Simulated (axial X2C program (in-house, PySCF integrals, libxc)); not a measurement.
Photoelectron levels of DsS by EOM-IP-CCSD

Calculated with an axial X2C code built on PySCF integrals: two-component X2C with atomic mean-field Coulomb and Gaunt terms, Gaussian nuclei, basis Ds dyall-cv3z, S dyall-av3z with contracted cores.

R = 2.073 Å (near the PBE0 minimum at charge 0 of the determinant lowest at the starting distance; the state shown can have its own minimum elsewhere).

Hartree–Fock spinors of DsS (one of each Kramers pair; a window near the gap, which can cut inner shells):

| ω | occupied | ε (eV) | character |
| --- | --- | --- | --- |
| 3/2 | yes | -14.44 | 90% Ds d, 7% S p |
| 1/2 | yes | -13.71 | 49% S p, 30% Ds d, 12% Ds s |
| 1/2 | yes | -11.75 | 37% Ds d, 33% Ds s, 21% S p |
| 3/2 | yes | -11.04 | 48% S p, 42% Ds d, 4% Ds f |
| 5/2 | yes | -10.87 | 98% Ds d |
| 1/2 | yes | -9.61 | 45% S p, 21% Ds p, 18% Ds d |
| 3/2 | no | -0.28 | 54% Ds d, 22% S p, 14% Ds p |
| 1/2 | no | -0.20 | 43% Ds p, 24% Ds d, 16% S p |
| 1/2 | no | 1.17 | 81% Ds p, 7% S d, 5% S p |
| 1/2 | no | 1.50 | 57% Ds p, 32% S p, 4% Ds s |
| 3/2 | no | 1.54 | 81% Ds p, 6% Ds d, 6% S p |
| 1/2 | no | 2.34 | 40% S p, 26% Ds p, 20% S s |

Vertical ionisation energies of DsS to the states of DsS⁺:

```tsv
Ω of DsS⁺	vertical IE (eV)	above lowest (cm⁻¹)	ionised spinor	one-hole weight
1/2	9.398	0	36% S pπ, 24% Ds dπ, 14% Ds pπ	0.94
5/2	9.619	1783	98% Ds dδ	0.91
```

Task: How far does the lowest EOM-IP-CCSD energy lie from the Koopmans value −ε of the highest filled spinor?

Result: 9.398 eV against 9.61 eV, a shift of -0.21 eV: relaxation of the final state lowers the energy and the loss of correlation raises it.

This point took 18 s on 1 thread of Arm Neoverse V2, on a shared host.

Reference electrons by ω block (each with its −ω partner): 1/2: 35, 3/2: 18, 5/2: 8, 7/2: 2. 16 electrons of DsS correlated (inner shells frozen), 94 natural virtual spinors (a truncated set); levels can be off by some tenths of an eV. Roots sought by Ω: (1/2: 4, 3/2: 3, 5/2: 1); the list ends where they run out and leaves out roots under 60 % one-particle weight. The solver can skip a root, and states that need a further excitation, which the method places far too high, are missing though they may lie low or lowest. T1 of the reference 0.038 (Lee–Taylor). Number of frozen shells: Ds 6 s, 5 p, 3 d, 2 f; S 2 s, 1 p. Large amplitudes in the reference (orbital relaxation or multireference character) lower the reliability.
